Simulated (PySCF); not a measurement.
## How methods differ on the ionisation energy of Cm(76+)

Cm(76+) [Ar] 3d2 (3F) → Cm(77+) [Ar] 3d1 (2D), as a difference of total energies. Calculation: PySCF 2.14, in an even-tempered Gaussian basis (16 s from 27 bohr⁻², ratio 2.5; 13 p from 35 bohr⁻², ratio 2.5; 7 d from 35 bohr⁻², ratio 2.5; 4 f from 120 bohr⁻², ratio 2.7; 3 g from 180 bohr⁻², ratio 2.7); scalar relativity by spin-free X2C-1e. Correlated levels: outer shells: [Ne] frozen; virtual orbitals above 40 to 60 times the deepest correlated orbital energy dropped. The calculations carry no spin-orbit coupling.

| method | ionisation energy (eV) |
| --- | --- |
| UHF | 9885.5 |
| MP2 (outer shells) | 9885.2 |
| SCS-MP2 (outer shells) | 9885.1 |
| CCSD (outer shells) | 9885.1 |
| CCSD(T) (outer shells) | 9885.1 |

Spin-orbit coupling is strong in these open shells (close to jj coupling). The scalar numbers leave it out and a first-order estimate fails, so it can dominate the gap to the real levels.

Breit and QED terms and the two-electron picture change are absent.

For comparison: 10020 ± 110 eV (theoretical estimate listed by NIST; NIST Atomic Spectra Database, ionization energies).
